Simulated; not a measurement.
Reactions of CH₆SiTe, SMILES `C[SiH2][TeH]`.

Computed with an electronic-structure code on PBE0-D4/def2-TZVP structures; ΔE is electronic, products minus reactants. CCSD(T)/CBS adds triple-zeta CCSD(T) − MP2 to the extrapolated MP2 energy (def2 sets, frozen cores). This one scheme is used for every species. Functionals use def2-TZVPP. Elements past krypton have def2 core potentials. For As, Ga, Te outer-core shells are correlated without core-valence functions, which leaves a few kJ/mol of doubt a bond. Scalar relativity is left out up to krypton. One conformer a species, not always the lowest.

| reaction | CCSD(T)/CBS(def2) (kJ/mol) |
| --- | --- |
| `C[SiH2][TeH]` + `OC(F)F` → `C[SiH2]OC(F)F` + H₂Te | -21 |
| `C[SiH2][TeH]` + `N[AsH2]` → `N[AsH][TeH]` + `C[SiH3]` | -2 |
| `C[SiH2][TeH]` + `C[CH2][AlH2]` → `[AlH2][CH2]C[TeH]` + `C[SiH3]` | ? |
| `C[SiH2][TeH]` + `S[SiH2]Cl` → `C[SiH2]S[SiH2]Cl` + H₂Te | -1 |
| `C[SiH2][TeH]` + `C#CC` → `C#CC[TeH]` + `C[SiH3]` | 104 |
| `C[SiH2][TeH]` + `CSS` → `C[SiH2]SSC` + H₂Te | -1 |
| `C[SiH2][TeH]` + H–F → `F[SiH2][TeH]` + CH₄ | ? |
| `C[SiH2][TeH]` + `NBF` → `NB(F)[TeH]` + `C[SiH3]` | ? |
| `C[SiH2][TeH]` + `BNC` → `BN(C)[SiH2]C` + H₂Te | 25 |
| `C[SiH2][TeH]` + `[SH][Ga]([Cl])[Cl]` → `C[S][Ga]([Cl])[Cl]` + `[SiH3][TeH]` | 59 |

Task: Fill in the missing values. (Best estimate.)

Result: the program gave: `C[SiH2][TeH]` + `C[CH2][AlH2]` → `[AlH2][CH2]C[TeH]` + `C[SiH3]`: +91.8 kJ/mol; `C[SiH2][TeH]` + H–F → `F[SiH2][TeH]` + CH₄: -129.9 kJ/mol; `C[SiH2][TeH]` + `NBF` → `NB(F)[TeH]` + `C[SiH3]`: +29.2 kJ/mol.

Largest T1 diagnostic: 0.012, for `BNC`.

Wall times of runs on species here (2 to 15 atoms): PBE0-D4/def2-TZVPP single point (25 runs), 0.15 to 8.5 s each on 2 to 4 threads, plus one NVIDIA H100 GPU for one of the runs; PBE0-D4/def2-TZVP vibrational analysis (23 runs), 1.2 s to 3.4 min each on 2 to 4 threads, plus one NVIDIA H100 GPU for one of the runs. They ran on various AMD EPYC, Arm Neoverse and Intel Xeon processors (where recorded). Some hosts and some GPUs were shared with other jobs. The program was a development build.
